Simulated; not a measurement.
The numbers below are computed, except where a source is named.
The lawrencium ion Lr2+ inside a hard spherical wall (all orbitals vanish at R), configuration held at [Rn] 5f14 7s1 and not refilled when levels cross. Code: a radial shooting solver on a logarithmic mesh with Libxc functionals. Model: scalar-relativistic Kohn-Sham, PBE, spin-polarised, spherical densities, point nucleus; open shells are filled with parallel spins first (spin-orbit coupling, left out, can overturn this in heavy ions). Eigenvalues in eV for spin up, with the zero of energy where the potential of the charges vanishes at infinity; a dash marks a level that is unbound or too diffuse for the functional's potential to be trusted. A positive occupied level is held by the wall or, in an anion where self-interaction has pushed it up, behind a barrier. The pressure on the wall is -dE/dV.

R (bohr)  E (hartree)  kinetic (hartree)    e(6s)    e(6p)    e(5f)    e(7s)  e(6d, empty)  e(7p, empty)  pressure (GPa)
free      -37548.5356          47050.767  -87.630  -46.259  -28.238  -18.670       -15.801       -11.888               0
20        -37548.5356          47050.767  -87.630  -46.259  -28.238  -18.670       -15.801       -11.888        < 0.0001
12        -37548.5356          47050.767  -87.630  -46.259  -28.238  -18.670       -15.801       -11.888        < 0.0001
10        -37548.5356          47050.767  -87.629  -46.259  -28.238  -18.670       -15.801       -11.878        0.000301
8         -37548.5353          47050.772  -87.615  -46.245  -28.224  -18.654       -15.786       -11.750          0.0194
5         -37548.4928          47051.105  -86.948  -45.627  -27.554  -17.201       -14.862        -7.549            6.14
4         -37548.3300          47052.087  -85.612  -44.403  -26.161  -12.775       -12.485         1.393            49.4
3         -37547.2646          47057.933  -80.202  -38.871  -20.111    7.594        -2.215        34.007             675

Timing: 8 timed runs behind this took 0.49 to 0.56 s of wall time each (median 0.54 s), on one thread (processor not recorded).
